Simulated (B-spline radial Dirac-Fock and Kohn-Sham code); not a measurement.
## Magnetic form factor of the 3d shell of Sg⁸⁴⁺

System: seaborgium as Sg⁸⁴⁺, [Ar] 3d4 (predicted ground configuration).

These are calculated numbers from a radial B-spline solver; the model is Dirac-Fock orbitals of the configuration average with a finite nucleus. ⟨j_K⟩ is the integral of the 3d radial density with the spherical Bessel function j_K(4πsr), s = sin θ/λ.

```csv
s (Å⁻¹),⟨j0⟩,⟨j2⟩,⟨j4⟩
0,1.0000,0.0000,0.0000
0.05,0.9997,0.0001,0.0000
0.1,0.9990,0.0004,0.0000
0.15,0.9977,0.0009,0.0000
0.2,0.9960,0.0016,0.0000
0.25,0.9937,0.0025,0.0000
0.3,0.9910,0.0036,0.0000
0.35,0.9878,0.0049,0.0000
0.4,0.9841,0.0064,0.0000
0.45,0.9799,0.0080,0.0000
0.5,0.9752,0.0099,0.0000
0.6,0.9645,0.0141,0.0001
0.7,0.9520,0.0190,0.0001
0.8,0.9377,0.0246,0.0003
0.9,0.9219,0.0307,0.0004
1,0.9045,0.0374,0.0006
1.1,0.8856,0.0446,0.0009
1.2,0.8654,0.0522,0.0012
1.4,0.8213,0.0685,0.0022
1.6,0.7732,0.0858,0.0035
```

Radial moments of the shell: ⟨r²⟩ = 0.01363, ⟨r⁴⟩ = 0.0003107, ⟨r⁶⟩ = 1.066e-05 in powers of bohr.
